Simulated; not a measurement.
Reactions of CH₆BNO₂ (`COB(N)O`).

Program: an electronic-structure code. Geometries: PBE0-D4/def2-TZVP. ΔE: electronic, gas phase. CCSD(T)/CBS adds triple-zeta CCSD(T) − MP2 to the extrapolated MP2 energy (def2 sets, frozen cores). This one scheme is used for every species. DFT in def2-TZVPP. No spin–orbit coupling; open shells (•) take unrestricted orbitals. def2 core potentials past Kr. For In outer-core shells are correlated without core-valence functions, which leaves a few kJ/mol of doubt a bond. Each species was taken in one conformer, which may not be the lowest.

| reaction | r2SCAN-D4 (kJ/mol) | CCSD/CBS(def2) (kJ/mol) | ωB97X-V (kJ/mol) | PBE-D4 (kJ/mol) |
| --- | --- | --- | --- | --- |
| `COB(N)O` + NH₃ → `NB(N)O` + CH₃OH | 45 | 42 | 43 | 41 |
| `COB(N)O` + `NCF` → `NB(O)NCF` + CH₃OH | 44 | 42 | 43 | 39 |
| `COB(N)O` + `OCB(O)O` → `NB(O)CO` + `COB(O)O` | 9 | 9 | 9 | 9 |
| `COB(N)O` + `[OH][In]([SH])[Cl]` → `COB(N)S` + `[OH][In]([OH])[Cl]` | 129 | 132 | 127 | 121 |
| `COB(N)O` → `N[B]O`• + `C[O]`• | 536 | 573 | 566 | 543 |
| `COB(N)O` + NH₃ → `COB(N)N` + H₂O | 41 | 36 | 39 | 37 |
| `COB(N)O` + HCl → `NB(O)Cl` + CH₃OH | 24 | 28 | 25 | 19 |
| `COB(N)O` + `O[SiH3]` → `COB(N)O[SiH3]` + H₂O | -2 | -7 | -3 | -2 |
| `COB(N)O` + H–F → `COB(O)F` + NH₃ | -53 | -48 | -52 | -47 |
| `COB(N)O` + CH₃NH₂ → `CNB(N)O` + CH₃OH | 39 | 37 | 38 | 34 |

Problem. Give the CCSD(T)/CBS values in the same order. (Estimate.)

Solution. Computed: 44, 41, 9, 127, 582, 36, 27, -7, -47, 37 kJ/mol.

Largest T1 diagnostic: 0.019, for `C[O]`•.

Wall times of runs on species here (2 to 14 atoms): PBE-D4/def2-TZVPP single point (24 runs), 0.2 to 5.5 s each on 2 to 4 threads, plus one NVIDIA H100 GPU for one of the runs; PBE0-D4/def2-TZVP vibrational analysis (19 runs), 0.8 s to 2.7 min each on 2 to 4 threads. They ran on various AMD EPYC, Arm Neoverse and Intel Xeon processors (where recorded). Some hosts and some GPUs were shared with other jobs. The program was a development build.
